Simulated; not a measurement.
Program: an electronic-structure code. Geometries: PBE0-D4/def2-TZVP. ΔE: electronic, gas phase. CBS: MP2 limit from def2 TZ/QZ plus the TZ coupled-cluster correction, frozen cores. DFT in def2-TZVPP. B3LYP here is the variant with VWN-RPA as its local correlation; programs differ in this. HSE06 is defined as in plane-wave codes. For Ti outer-core shells are correlated without core-valence functions, which leaves a few kJ/mol of doubt a bond. Scalar relativity is left out up to krypton. Each species was taken in one conformer, which may not be the lowest.

`CC1=CC(C(F)(F)F)=[O+][Ti-]([OH])([F])([Cl])[O]1` + `[OH][Ti]([OH])([Cl])[Cl]` → `CC1=CC(C(F)(F)F)=[O+][Ti-]([OH])([Cl])([Cl])[O]1` + `[OH][Ti]([OH])([F])[Cl]`  (substitution at a C–O bond)

| level | ΔE (kJ/mol) | difference from CCSD(T)/CBS |
| --- | --- | --- |
| LDA (SPW92) | 8.8 | -0.1 |
| PBE-D4 | 8.0 | -0.9 |
| revPBE-D4 | 7.0 | -1.9 |
| BLYP-D4 | 7.7 | -1.2 |
| B97M-V | 10.1 | 1.2 |
| PBE0-D4 | 9.2 | 0.3 |
| B3LYP-D4 | 9.1 | 0.2 |
| r2SCANh-D4 | 10.2 | 1.3 |
| HSE06-D4 | 9.1 | 0.2 |
| BHLYP-D4 | 10.5 | 1.6 |
| CAM-B3LYP-D4 | 10.9 | 2.0 |
| ωB97X-V | 11.2 | 2.3 |
| ωB97M-V | 10.7 | 1.8 |
| B2PLYP | 9.7 | 0.8 |
| PBE | 9.2 | 0.3 |
| revPBE | 9.4 | 0.5 |
| BLYP | 9.9 | 1.0 |
| r2SCAN | 10.5 | 1.6 |
| PBE0 | 10.3 | 1.4 |
| B3LYP | 10.8 | 1.9 |
| r2SCANh | 10.8 | 1.9 |
| r2SCAN0 | 11.1 | 2.2 |
| BHLYP | 11.9 | 3.0 |
| CAM-B3LYP | 12.1 | 3.2 |
| LC-ωPBE | 12.4 | 3.5 |
| RPA@PBE/def2-TZVPP | 9.5 | 0.6 |
| HF/def2-SVP | 12.3 | 3.4 |
| MP2/def2-SVP | 8.2 | -0.7 |
| CCSD/def2-SVP | 9.0 | 0.1 |
| CCSD(T)/def2-SVP | 8.1 | -0.8 |
| HF/def2-TZVPP | 13.4 | 4.5 |
| MP2/def2-TZVPP | 9.0 | 0.1 |
| SCS-MP2/def2-TZVPP | 9.9 | 1.0 |
| CCSD/def2-TZVPP | 10.9 | 2.0 |
| CCSD(T)/def2-TZVPP | 9.8 | 0.9 |
| HF/def2-QZVPP | 13.4 | 4.5 |
| MP2/def2-QZVPP | 8.5 | -0.4 |
| SCS-MP2/def2-QZVPP | 9.4 | 0.5 |
| HF/CBS(def2) | 13.4 | 4.5 |
| CCSD/CBS(def2) | 9.9 | 1.0 |
| CCSD(T)/CBS | 8.9 | 0 |

Largest T1 diagnostic among the species: 0.024, so the coupled-cluster value is less sure than usual.

Leaving LDA and LC-ωPBE aside and taking each functional with its dispersion term where it has one, the values spread over 4.2 kJ/mol, from revPBE-D4 to ωB97X-V. In def2-TZVPP, CCSD(T) changes the Hartree–Fock value by −3.6 kJ/mol (the triples alone add −1.0 kJ/mol) and MP2 changes it by −4.4 kJ/mol.

CCSD(T)/CBS has its own doubt, a few kJ/mol and more with outer-core shells, so smaller differences from it don't rank the levels.

Wall times of runs on species here (7 to 19 atoms): revPBE-D4/def2-TZVPP single point (4 runs), 2.2 to 9.5 s each on 4 to 11 threads, plus one NVIDIA H100 GPU for 2 of the runs; BHLYP-D4/def2-TZVPP single point (4 runs), 2.4 to 5.5 s each on 4 to 11 threads, plus one NVIDIA H100 GPU for 2 of the runs; B97M-V/def2-TZVPP single point (4 runs), 3.3 to 12 s each on 4 to 11 threads, plus one NVIDIA H100 GPU for 2 of the runs; CCSD(T)/def2-TZVPP single point (4 runs), 1.7 to 4.1 min each on 4 to 11 threads, plus one NVIDIA H100 GPU for 2 of the runs. They ran on AMD EPYC 7R13 or Arm Neoverse V1. The hosts were shared, and the program was a development build.
